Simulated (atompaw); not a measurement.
**Eu (Z = 63) PAW (atompaw): all-electron and pseudo phase curves**

atompaw 4.2.0.5 input, output lines left out:

```
Eu 63
GGA-PBE scalarrelativistic loggrid 2001 logderivrange -12 5 426
6 6 5 4 0 0
6 1 0
5 2 0
4 3 7
0 0 0
c
c
c
c
v
v
c
c
c
v
v
c
v
v
v
3
2.80 2.45 2.20 1.60
n
n
n
y
0.57
n
modrrkj vanderbiltortho sinc
bessel
1.55
2.80
2.05
2.25
0.75
1.10
0.90
0.90
```

The phase is arctan(r·u′/u) with u = r·R(r), unwrapped; energies in Ry, scanned from -12 to 5 Ry. A pole is an energy at which the radial function vanishes at the test radius. The pseudo phase is shifted by a multiple of π to meet the all-electron one at the reference energy, and phase errors are pseudo minus all-electron; the curves can meet again beyond the range given. Levels narrower than the energy grid can be missing from the lists of poles.

```json
{"channel": "s", "radius (bohr)": "2.82", "reference energy (Ry)": "-0.27", "poles, all-electron": "-3.20, 3.13", "poles, pseudo": "-3.20, 2.94", "unbroken range about the reference energy with phases within 0.05 rad": "below 4.3", "phase error 1 Ry above the reference energy (rad)": "-0.007"}
{"channel": "p", "radius (bohr)": "2.82", "reference energy (Ry)": "-0.09", "poles, all-electron": "-1.51, 4.55", "poles, pseudo": "-1.51, 4.47", "unbroken range about the reference energy with phases within 0.05 rad": "the whole range", "phase error 1 Ry above the reference energy (rad)": "-0.001"}
{"channel": "d", "radius (bohr)": "2.82", "reference energy (Ry)": "-0.11", "poles, all-electron": "0.88", "poles, pseudo": "0.89", "unbroken range about the reference energy with phases within 0.05 rad": "below 2.6", "phase error 1 Ry above the reference energy (rad)": "+0.003"}
{"channel": "f", "radius (bohr)": "2.82", "reference energy (Ry)": "-0.20", "poles, all-electron": "-0.15, 3.81", "poles, pseudo": "-0.08", "unbroken range about the reference energy with phases within 0.05 rad": "-0.2 to -0.2", "phase error 1 Ry above the reference energy (rad)": "+0.168"}
```

Phases in the s channel:

```json
{"E (Ry)": "-12.00", "all-electron": "1.464", "pseudo": "1.464"}
{"E (Ry)": "-11.76", "all-electron": "1.462", "pseudo": "1.462"}
{"E (Ry)": "-11.52", "all-electron": "1.461", "pseudo": "1.461"}
{"E (Ry)": "-11.28", "all-electron": "1.460", "pseudo": "1.460"}
{"E (Ry)": "-11.04", "all-electron": "1.458", "pseudo": "1.458"}
{"E (Ry)": "-10.80", "all-electron": "1.457", "pseudo": "1.457"}
{"E (Ry)": "-10.56", "all-electron": "1.456", "pseudo": "1.456"}
{"E (Ry)": "-10.32", "all-electron": "1.454", "pseudo": "1.454"}
{"E (Ry)": "-10.08", "all-electron": "1.452", "pseudo": "1.452"}
{"E (Ry)": "-9.84", "all-electron": "1.451", "pseudo": "1.451"}
{"E (Ry)": "-9.60", "all-electron": "1.449", "pseudo": "1.449"}
{"E (Ry)": "-9.36", "all-electron": "1.447", "pseudo": "1.447"}
{"E (Ry)": "-9.12", "all-electron": "1.446", "pseudo": "1.446"}
{"E (Ry)": "-8.88", "all-electron": "1.444", "pseudo": "1.444"}
{"E (Ry)": "-8.64", "all-electron": "1.442", "pseudo": "1.442"}
{"E (Ry)": "-8.40", "all-electron": "1.439", "pseudo": "1.439"}
{"E (Ry)": "-8.16", "all-electron": "1.437", "pseudo": "1.437"}
{"E (Ry)": "-7.92", "all-electron": "1.435", "pseudo": "1.435"}
{"E (Ry)": "-7.68", "all-electron": "1.432", "pseudo": "1.432"}
{"E (Ry)": "-7.44", "all-electron": "1.429", "pseudo": "1.429"}
{"E (Ry)": "-7.20", "all-electron": "1.427", "pseudo": "1.427"}
{"E (Ry)": "-6.96", "all-electron": "1.423", "pseudo": "1.423"}
{"E (Ry)": "-6.72", "all-electron": "1.420", "pseudo": "1.420"}
{"E (Ry)": "-6.48", "all-electron": "1.417", "pseudo": "1.417"}
{"E (Ry)": "-6.24", "all-electron": "1.413", "pseudo": "1.413"}
{"E (Ry)": "-6.00", "all-electron": "1.409", "pseudo": "1.408"}
{"E (Ry)": "-5.76", "all-electron": "1.404", "pseudo": "1.404"}
{"E (Ry)": "-5.52", "all-electron": "1.399", "pseudo": "1.399"}
{"E (Ry)": "-5.28", "all-electron": "1.393", "pseudo": "1.393"}
{"E (Ry)": "-5.04", "all-electron": "1.386", "pseudo": "1.386"}
{"E (Ry)": "-4.80", "all-electron": "1.378", "pseudo": "1.378"}
{"E (Ry)": "-4.56", "all-electron": "1.369", "pseudo": "1.369"}
{"E (Ry)": "-4.32", "all-electron": "1.357", "pseudo": "1.356"}
{"E (Ry)": "-4.08", "all-electron": "1.339", "pseudo": "1.339"}
{"E (Ry)": "-3.84", "all-electron": "1.310", "pseudo": "1.310"}
{"E (Ry)": "-3.60", "all-electron": "1.236", "pseudo": "1.235"}
{"E (Ry)": "-3.36", "all-electron": "-0.078", "pseudo": "-0.079"}
{"E (Ry)": "-3.12", "all-electron": "-1.646", "pseudo": "-1.646"}
{"E (Ry)": "-2.88", "all-electron": "-1.727", "pseudo": "-1.727"}
{"E (Ry)": "-2.64", "all-electron": "-1.762", "pseudo": "-1.762"}
{"E (Ry)": "-2.40", "all-electron": "-1.787", "pseudo": "-1.788"}
{"E (Ry)": "-2.16", "all-electron": "-1.810", "pseudo": "-1.810"}
{"E (Ry)": "-1.92", "all-electron": "-1.834", "pseudo": "-1.834"}
{"E (Ry)": "-1.68", "all-electron": "-1.860", "pseudo": "-1.860"}
{"E (Ry)": "-1.44", "all-electron": "-1.891", "pseudo": "-1.891"}
{"E (Ry)": "-1.20", "all-electron": "-1.930", "pseudo": "-1.930"}
{"E (Ry)": "-0.96", "all-electron": "-1.980", "pseudo": "-1.980"}
{"E (Ry)": "-0.72", "all-electron": "-2.049", "pseudo": "-2.049"}
{"E (Ry)": "-0.48", "all-electron": "-2.150", "pseudo": "-2.150"}
{"E (Ry)": "-0.24", "all-electron": "-2.309", "pseudo": "-2.309"}
{"E (Ry)": "0.00", "all-electron": "-2.580", "pseudo": "-2.581"}
{"E (Ry)": "0.24", "all-electron": "-3.032", "pseudo": "-3.034"}
{"E (Ry)": "0.48", "all-electron": "-3.582", "pseudo": "-3.588"}
{"E (Ry)": "0.72", "all-electron": "-3.990", "pseudo": "-3.998"}
{"E (Ry)": "0.96", "all-electron": "-4.230", "pseudo": "-4.237"}
{"E (Ry)": "1.20", "all-electron": "-4.373", "pseudo": "-4.380"}
{"E (Ry)": "1.44", "all-electron": "-4.466", "pseudo": "-4.473"}
{"E (Ry)": "1.68", "all-electron": "-4.530", "pseudo": "-4.538"}
{"E (Ry)": "1.92", "all-electron": "-4.578", "pseudo": "-4.587"}
{"E (Ry)": "2.16", "all-electron": "-4.615", "pseudo": "-4.625"}
{"E (Ry)": "2.40", "all-electron": "-4.645", "pseudo": "-4.656"}
{"E (Ry)": "2.64", "all-electron": "-4.670", "pseudo": "-4.683"}
{"E (Ry)": "2.88", "all-electron": "-4.692", "pseudo": "-4.707"}
{"E (Ry)": "3.12", "all-electron": "-4.712", "pseudo": "-4.729"}
{"E (Ry)": "3.36", "all-electron": "-4.729", "pseudo": "-4.750"}
{"E (Ry)": "3.60", "all-electron": "-4.746", "pseudo": "-4.771"}
{"E (Ry)": "3.84", "all-electron": "-4.763", "pseudo": "-4.794"}
{"E (Ry)": "4.08", "all-electron": "-4.779", "pseudo": "-4.818"}
{"E (Ry)": "4.32", "all-electron": "-4.796", "pseudo": "-4.847"}
{"E (Ry)": "4.56", "all-electron": "-4.813", "pseudo": "-4.882"}
{"E (Ry)": "4.80", "all-electron": "-4.832", "pseudo": "-4.929"}
```

The atompaw run behind this took 58 s (wall time) on one thread (processor not recorded).
